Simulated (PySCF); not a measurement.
AlF3, triplet, geometry from GFN2-xTB (such geometries of metal compounds can be far from the true shape) (a higher spin typed on purpose: for a closed-shell molecule this is an excited state).

PySCF was given this input:
```python
from pyscf import gto, scf, dft

mol = gto.Mole()
mol.atom = '''
    Al   -0.36633561    0.17259454   -0.15490067
    F    -1.16378227   -1.34411033    0.29090488
    F     0.58193439    1.61824083   -0.53693236
    F     1.11099931   -0.52343372    0.46977289
'''
mol.basis = 'pcseg-0'
mol.spin = 2
mol.verbose = 4
mol.build()

mf = dft.UKS(mol)
mf.xc = 'm062x'
mf = mf.density_fit(auxbasis='def2-universal-jkfit')
mf.kernel()
mf.analyze()
```

Q: What does this run give for the nuclear repulsion energy, HOMO energy, total energy, <S^2>, dipole moment, number of basis functions?

A: 
The nuclear repulsion energy comes out as 152.8172 Eh and the HOMO energy is -6.96 eV. The total energy is -540.6481 Eh, the <S^2> comes out as 2.009 and the dipole moment is 0.40 D. The number of basis functions is 40.

These values belong to the state on which the SCF converged, which isn't shown to be the lowest.
